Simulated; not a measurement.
Results of a calculation; reference values are marked as such.
Species: the fermium ion Fm8+. Configuration: [Rn] 5f3 6d1 7s2 (not the ground configuration). Level of theory: scalar-relativistic Kohn-Sham, PBE, spin-unpolarised, spherical densities, finite nucleus; Fermi nuclear charge, rms radius 5.89 fm (estimated from 0.836 A^(1/3) + 0.57 fm) (a radial shooting solver on a logarithmic mesh with Libxc functionals).

Normalised radial functions P(r) = r R(r), r in bohr:

r               5p       6d       6f
0.0005009   0.0027   0.0000   0.0000
0.0005831   0.0035   0.0000   0.0000
0.0006788   0.0044   0.0000   0.0000
0.0007903   0.0056   0.0000   0.0000
0.00092     0.0071   0.0000   0.0000
0.001071    0.0090   0.0000   0.0000
0.001247    0.0114   0.0000   0.0000
0.001452    0.0144   0.0001   0.0000
0.001703    0.0185   0.0001   0.0000
0.001983    0.0234   0.0001   0.0000
0.002309    0.0296   0.0002   0.0000
0.002688    0.0373   0.0003   0.0000
0.003129    0.0469   0.0004   0.0000
0.003642    0.0589   0.0006   0.0000
0.00424     0.0737   0.0009   0.0000
0.004936    0.0918   0.0013   0.0000
0.005747    0.1138   0.0020   0.0000
0.00669     0.1403   0.0029   0.0000
0.007788    0.1715   0.0043   0.0001
0.009067    0.2078   0.0063   0.0001
0.01056     0.2489   0.0091   0.0002
0.01229     0.2939   0.0132   0.0003
0.01431     0.3412   0.0189   0.0004
0.01665     0.3876   0.0269   0.0008
0.01954     0.4304   0.0385   0.0013
0.02275     0.4585   0.0534   0.0022
0.02649     0.4660   0.0728   0.0036
0.03083     0.4433   0.0972   0.0059
0.0359      0.3809   0.1269   0.0095
0.04179     0.2720   0.1609   0.0151
0.04865     0.1153   0.1971   0.0236
0.05664    -0.0808   0.2313   0.0359
0.06593    -0.2943   0.2571   0.0534
0.07676    -0.4889   0.2660   0.0771
0.08936    -0.6165   0.2482   0.1079
0.104      -0.6273   0.1953   0.1452
0.1211     -0.4861   0.1039   0.1870
0.141      -0.1926  -0.0206   0.2288
0.1641      0.2029  -0.1604   0.2631
0.1911      0.5986  -0.2854   0.2802
0.2242      0.8706  -0.3600   0.2678
0.261       0.8708  -0.3416   0.2176
0.3039      0.5707  -0.2208   0.1265
0.3538      0.0248  -0.0133  -0.0005
0.4118     -0.6202   0.2321  -0.1479
0.4794     -1.1764   0.4418  -0.2905
0.5582     -1.4897   0.5398  -0.3972
0.6498     -1.5003   0.4744  -0.4376
0.7564     -1.2614   0.2425  -0.3908
0.8806     -0.8996  -0.1051  -0.2529
1.025      -0.5457  -0.4794  -0.0392
1.193      -0.2796  -0.7837   0.2179
1.389      -0.1194  -0.9448   0.4726
1.617      -0.0417  -0.9380   0.6758
1.883      -0.0116  -0.7927   0.7868
2.192      -0.0025  -0.5739   0.7849
2.572      -0.0004  -0.3425   0.6704
2.995      0.0000  -0.1748   0.4971
3.486      0.0000  -0.0732   0.3141
4.059      0.0000  -0.0243   0.1648
4.725      0.0000  -0.0062   0.0698
5.501      0.0000  -0.0012   0.0232
6.404      0.0000  -0.0002   0.0059
7.455      0.0000  0.0000   0.0011

5p: eigenvalue -446.68 eV, 3 radial nodes at r = 0.0533, 0.152, 0.356 bohr, <r> = 0.634 bohr, 90 % of the charge inside 0.896 bohr. 6d: eigenvalue -102.16 eV, 3 radial nodes at r = 0.138, 0.357, 0.844 bohr, <r> = 1.59 bohr, 90 % of the charge inside 2.24 bohr. 6f (empty): eigenvalue -62.343 eV, 2 radial nodes at r = 0.354, 1.05 bohr, <r> = 2.17 bohr, 90 % of the charge inside 3.10 bohr.

The run behind this took 0.25 s on one thread (processor not recorded).
